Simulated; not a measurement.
Reactions of `[OH][GeH2][SiH](O)F`.

Gas-phase electronic energies from the program, PBE0-D4/def2-TZVP geometries. CCSD(T)/CBS is the MP2 limit (def2-TZVPP, def2-QZVPP) plus CCSD(T) − MP2 in def2-TZVPP, frozen cores. This one scheme is used for every species, atoms too. DFT in def2-TZVPP. B3LYP here is the variant with VWN-RPA as its local correlation; programs differ in this. Open shells (•) are unrestricted, without spin–orbit coupling. Spin–orbit coupling would lower the free atoms: a little for F, O, Si; clearly for Ge. Bonds to Ge, Se are less sure, by a few kJ/mol each and by 10 to 20 or more in all where they break to atoms, as the def2 sets lack core-valence functions. Scalar relativity is left out up to krypton. One conformer a species, not always the lowest.

```tsv
reaction	CCSD/CBS(def2) (eV)	B2PLYP (eV)	B3LYP-D4 (eV)
`[OH][GeH2][SiH](O)F` + HCl → `[OH][GeH2][SiH](O)Cl` + H–F	0.35	0.40	0.36
`[OH][GeH2][SiH](O)F` → `[OH][GeH2][OH]` + `F[SiH]`	2.82	2.74	2.81
`[OH][GeH2][SiH](O)F` + H₂O → `[OH][GeH2][SiH](O)O` + H–F	0.36	0.36	0.35
`[OH][GeH2][SiH](O)F` + H₂Se → `[OH][GeH2][SeH]` + `O[SiH2]F`	-0.74	-0.76	-0.68
`[OH][GeH2][SiH](O)F` → `[OH][GeH2]`• + `O[SiH]F`•	3.31	3.06	3.06
`[OH][GeH2][SiH](O)F` → F• + `O[SiH][GeH2][OH]`•	6.71	6.60	6.51
`[OH][GeH2][SiH](O)F` + `BO` → `BO[SiH](O)F` + `[OH][GeH3]`	-1.19	-1.17	-1.10
`[OH][GeH2][SiH](O)F` + CH₄ → `C[SiH](O)[GeH2][OH]` + H–F	1.56	1.65	1.62
`[OH][GeH2][SiH](O)F` + H₂ → `O[SiH2][GeH2][OH]` + H–F	1.32	1.38	1.39
`[OH][GeH2][SiH](O)F` → F• + Ge• + 5 H• + 2 O• + Si•	35.73	35.48	35.66
```

**Question.** Give the CCSD(T)/CBS values in the same order. (An estimate is asked.)

**Answer.** The calculation gave: 0.32, 2.84, 0.34, -0.73, 3.36, 6.79, -1.15, 1.54, 1.34, 36.28 eV.

Largest T1 diagnostic: 0.015, for `F[SiH]`.

Wall times of runs on species here (2 to 13 atoms): PBE0-D4/def2-TZVPP single point (21 runs), 0.05 to 9 s each on 2 to 4 threads, plus one NVIDIA H100 GPU for one of the runs; PBE0-D4/def2-TZVP vibrational analysis (18 runs), 0.15 s to 2.5 min each on 2 to 4 threads. They ran on various AMD EPYC, Arm Neoverse and Intel Xeon processors (where recorded). Some hosts and some GPUs were shared with other jobs. The program was a development build.
